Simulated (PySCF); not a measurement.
Computed properties of CH5Cl2NSi, SMILES CN[SiH](Cl)Cl

Si(Cl)2(H)(NHMe) (CH5Cl2NSi), SMILES CN[SiH](Cl)Cl. Geometry: PBE0-D3(BJ)/def2-SVP. The values are those of a single conformer. All values are computed for the isolated molecule unless a solvent is named; none is compared with measurement here.

**Structure.** All 24 harmonic modes at PBE0-D3(BJ)/def2-SVP (PySCF) are real, so it is a minimum. With heavy atoms numbered as in [SiH:1]([Cl:2])([Cl:3])[NH:4][CH3:5], the shortest bond between them is N4–C5 at 1.446 Å and the longest Si1–Cl3 at 2.073 Å.

**Vibrations.** The strongest infrared lines (harmonic, unscaled, degenerate partners summed) lie at 785 cm⁻¹ (147 km/mol, H 85 %, Si 11 %), 589 cm⁻¹ (129 km/mol, Si 55 %, Cl 36 %, H 9 %), 860 cm⁻¹ (129 km/mol, H 91 %, Si 8 %). The softest mode is at 52 cm⁻¹ and the zero-point energy is 42.3 kcal/mol.

**Electronic structure.** PBE0/def2-TZVP (PySCF) places the frontier levels at -7.47 and 0.36 eV, a gap of 7.83 eV, and gives a dipole moment of 2.47 D and a mean polarisability of 66.9 bohr³. PBE/def2-TZVP (PySCF) at the same geometry gives -6.08 and -0.56 eV, so its gap is 2.31 eV narrower. An orbital gap is neither the optical nor the fundamental gap.

**Excitations.** TDDFT-ωB97X/def2-SVPD (PySCF) has S1 at 6.86 eV (181 nm, f = 0.003, weak); the most intense of the 10 singlets computed lies at 8.68 eV (f = 0.08). T1 (TDA) is at 6.68 eV. TDDFT-PBE/def2-SVPD (PySCF) puts S1 at 5.43 eV. No vertical singlet excitation falls in the visible range (under 3.1 eV).

**NMR.** GIAO shifts at KT2/pcSseg-1 (PySCF) (non-relativistic, atoms alike by connectivity averaged): ¹³C at 32.1 ppm against TMS; ¹H from 1.2 to 6.0 ppm against TMS; ²⁹Si at -5.0 ppm against TMS. Without spin–orbit terms, shifts of atoms bonded to Cl or Br come out too high.
